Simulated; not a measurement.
Mulliken charges of `O[Si]1([SeH])CN1` from PBE/def2-TZVPP (PBE0-D4/def2-TZVP geometry).

```
atom   x (Å)   y (Å)   z (Å)  charge (e)
  O1  -1.935  -0.562   0.170      -0.354
 Si2  -0.475   0.165   0.039       0.445
 Se3  -0.778   2.372   0.420      -0.178
  C4   0.781  -0.669  -0.968      -0.173
  N5   0.990  -0.501   0.527      -0.335
  H6  -2.523  -0.244   0.858       0.192
  H7   0.638   2.530   0.772       0.075
  H8   0.546  -1.678  -1.310       0.093
  H9   1.535  -0.183  -1.584       0.090
 H10   1.304  -1.280   1.081       0.145
```

Q: By hand: the dipole of these point charges (1 e Å = 4.8032 D).

A: Σ q r = (0.087, -0.081, -0.012) e Å, of length 0.119 e Å = 0.57 D.

Q: How does the dipole of the full density compare? (Estimate.)

A: the program gave: (-0.056, -0.115, 0.219) e Å, 1.22 D; the point charges give 0.47 times that, at 87° from its direction.

Point charges leave out the atoms' own dipoles, such as those of lone pairs, and Mulliken's split depends on the basis, so the two needn't agree.

Wall times of runs on this molecule (10 atoms): PBE0-D4/def2-TZVPP single point, 4.2 s; PBE0-D4/def2-TZVP relaxation, 78 s. They ran on 4 threads of Arm Neoverse V1. The hosts were shared with other jobs. The program was a development build.
